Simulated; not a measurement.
Results of a calculation; reference values are marked as such.
Cl IV, configuration [Ne] 3s2 4f2 (not the ground configuration). Code: a radial shooting solver on a logarithmic mesh with Libxc functionals. Model: scalar-relativistic Kohn-Sham, PBE, spin-unpolarised, spherical densities, point nucleus.

Normalised radial functions P(r) = r R(r), r in bohr:

| r | 3p | 3d | 4f |
|---|---|---|---|
| 0.003372 | 0.0007 | 0.0000 | 0.0000 |
| 0.004391 | 0.0012 | 0.0000 | 0.0000 |
| 0.005718 | 0.0020 | 0.0000 | 0.0000 |
| 0.007445 | 0.0032 | 0.0000 | 0.0000 |
| 0.009695 | 0.0053 | 0.0000 | 0.0000 |
| 0.01262 | 0.0088 | 0.0000 | 0.0000 |
| 0.01644 | 0.0143 | 0.0001 | 0.0000 |
| 0.0214 | 0.0232 | 0.0002 | 0.0000 |
| 0.02787 | 0.0372 | 0.0004 | 0.0000 |
| 0.03629 | 0.0586 | 0.0009 | 0.0000 |
| 0.04726 | 0.0904 | 0.0020 | 0.0000 |
| 0.06154 | 0.1360 | 0.0040 | 0.0000 |
| 0.08013 | 0.1978 | 0.0081 | 0.0000 |
| 0.1043 | 0.2753 | 0.0158 | 0.0001 |
| 0.1359 | 0.3616 | 0.0302 | 0.0002 |
| 0.1769 | 0.4399 | 0.0555 | 0.0006 |
| 0.2304 | 0.4806 | 0.0981 | 0.0015 |
| 0.2999 | 0.4438 | 0.1654 | 0.0035 |
| 0.3906 | 0.2928 | 0.2637 | 0.0081 |
| 0.5086 | 0.0164 | 0.3953 | 0.0178 |
| 0.6622 | -0.3467 | 0.5511 | 0.0379 |
| 0.8623 | -0.6983 | 0.7042 | 0.0761 |
| 1.123 | -0.9082 | 0.8080 | 0.1430 |
| 1.462 | -0.8745 | 0.7989 | 0.2442 |
| 1.904 | -0.6230 | 0.6484 | 0.3707 |
| 2.479 | -0.3185 | 0.4149 | 0.4947 |
| 3.228 | -0.1112 | 0.2000 | 0.5630 |
| 4.203 | -0.0238 | 0.0658 | 0.5028 |
| 5.473 | -0.0027 | 0.0129 | 0.3222 |
| 7.127 | -0.0001 | 0.0013 | 0.1387 |
| 9.28 | 0.0000 | 0.0001 | 0.0354 |
| 12.08 | 0.0000 | 0.0000 | 0.0046 |

3p (empty): eigenvalue -58.775 eV, 1 radial node at r = 0.515 bohr, <r> = 1.40 bohr, 90 % of the charge inside 2.10 bohr. 3d (empty): eigenvalue -38.415 eV, 0 radial nodes, <r> = 1.54 bohr, 90 % of the charge inside 2.41 bohr. 4f: eigenvalue -13.393 eV, 0 radial nodes, <r> = 3.73 bohr, 90 % of the charge inside 5.49 bohr.

The run behind this took 0.08 s of wall time on one thread (processor not recorded).
